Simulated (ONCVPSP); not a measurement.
**Logarithmic derivatives: Fr (Z = 87), ONCV**

```
Element                 : francium (Fr)
Generator               : ONCVPSP 4.0.1
Type                    : optimised norm-conserving Vanderbilt (ONCV)
Functional              : PW91
Relativity              : scalar-relativistic
Frozen core             : [Xe] 4f14 5d10
Valence charge          : 9
Reference configuration : 6s2 6p6 7s0.5 7p0.5
Partial waves           : 6s+7s: rc 3.30 bohr, ncon 3, nbas 7, qcut 4.2 1/bohr, 2 projectors; 6p+7p: rc 3.80 bohr, ncon 4, nbas 7, qcut 2.9 1/bohr, 2 projectors; d scattering state at 0.24 Ha: rc 3.70 bohr, ncon 3, nbas 7, qcut 2.2 1/bohr, 3 projectors, debl 2.9 Ha
Local potential         : polynomial inside 2.55 bohr (lpopt 5, dvloc0 6 Ha)
Core correction         : none
```

In the d channel the program set the typed energies aside and used 0.050, 2.950, 5.850 Ha.

The phase is arctan(r·R′/R) of the radial function R(r), unwrapped; energies in Ha, scanned from -3 to 5 Ha. A pole is an energy at which the radial function vanishes at the test radius. The pseudo phase is shifted by a multiple of π to meet the all-electron one at the reference energy, and phase errors are pseudo minus all-electron; the curves can meet again beyond the range given. Levels narrower than the energy grid can be missing from the lists of poles. Where the grid stepped over a known ghost or core level, its pole and its step of π were put in at the level’s energy.

Q: For each channel, where are the poles, and over which energies does the pseudopotential scatter like the atom?

A:

| channel | radius (bohr) | reference energy (Ha) | poles, all-electron | poles, pseudo | unbroken range about the reference energy with phases within 0.05 rad | phase error 1 Ha above the reference energy (rad) |
| --- | --- | --- | --- | --- | --- | --- |
| s | 3.34 | -0.09 | -1.03, 1.26, 4.64 | -1.03, 1.24, 4.14 | below 2.1 | -0.002 |
| p | 3.86 | -0.04 | -0.41, 1.22, 3.75 | -0.41, 1.17, 2.27 | below 1.5 | -0.006 |
| d | 3.75 | 0.05 | -2.15, 0.39, 2.29 | 1.05, 3.89 | 0.0 to 0.2 | +1.075 |

Note: ghosts flagged at negative energy: d at -34139.9 eV; GHOST(+) flagged for d at 163.1 eV, d at 387.6 eV. A true bound ghost makes a file unfit for plane-wave use.

Phases in the s channel:

| E (Ha) | all-electron | pseudo |
| --- | --- | --- |
| -2.98 | 1.418 | 1.418 |
| -2.54 | 1.400 | 1.400 |
| -2.10 | 1.372 | 1.372 |
| -1.66 | 1.320 | 1.320 |
| -1.22 | 1.007 | 1.006 |
| -0.78 | -1.818 | -1.818 |
| -0.34 | -2.126 | -2.126 |
| 0.10 | -3.674 | -3.674 |
| 0.54 | -4.481 | -4.482 |
| 0.98 | -4.651 | -4.654 |
| 1.42 | -4.742 | -4.748 |
| 1.86 | -4.832 | -4.853 |
| 2.30 | -5.034 | -5.197 |
| 2.74 | -6.765 | -7.402 |
| 3.18 | -7.621 | -7.714 |
| 3.62 | -7.749 | -7.798 |
| 4.06 | -7.806 | -7.846 |
| 4.50 | -7.843 | -7.888 |
| 4.94 | -7.876 | -7.940 |

Timing: the ONCVPSP run behind this needed 7.9 s on one thread (processor not recorded).
